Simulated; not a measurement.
Starting geometry of a relaxation: C2H6AlN (intended: SMILES [H]/N=C\[CH2][AlH2]), positions of C4 and Al5 exchanged.

```xyz
10

H     -1.7830     1.1191    -0.1723
N     -1.7023     0.3304    -0.8312
C     -0.8670    -0.6260    -0.6345
C      1.4885     0.7055     0.3996
Al     0.0266    -0.6475     0.5701
H     -0.8191    -1.4429    -1.3472
H      0.5018    -1.6468     0.6577
H     -0.5655    -0.4539     1.4894
H      1.0845     2.2436     0.5419
H      2.6354     0.4183    -0.6735
```
Charge 0, spin multiplicity 1.

Level of theory: PBE/def2-TZVP, restricted.

After 44 energy evaluations the energy has fallen by 1781.0 kJ/mol and it rearranges, SMILES [CH2][CH][NH][AlH2]. Against the start: No longer counted as bonds: C3–Al5 (1.50 → 2.88 Å), C4–Al5 (2.00 → 4.15 Å). Newly counted as bonds: N2–Al5 (2.43 → 1.80 Å), C3–C4 (2.90 → 1.34 Å), C4–H9 (1.60 → 1.09 Å), C4–H10 (1.60 → 1.09 Å). The end point (Cs): minimum.

Final geometry:
```xyz
10

H     -0.6560     1.0342     0.7678
N     -0.3570     0.1042     0.4687
C      0.4702     0.1546    -0.6499
C      0.8675     1.2583    -1.3070
Al    -0.9189    -1.3424     1.3855
H      0.8063    -0.8298    -0.9932
H     -0.4200    -2.7613     0.8720
H     -1.8666    -1.0553     2.6288
H      0.5557     2.2585    -0.9978
H      1.5189     1.1787    -2.1748
```

The multiplicity was held at 1; other spin states were not compared, and one may lie lower. Bonds are judged by distance (1.2 times the sum of covalent radii, 1.32 for bridging hydrogen, 1.5 where pieces are held stiffly; atoms across a flat four-ring of two O, N, S or halogen bridges, and doubly bridged s-block atoms, are not joined).
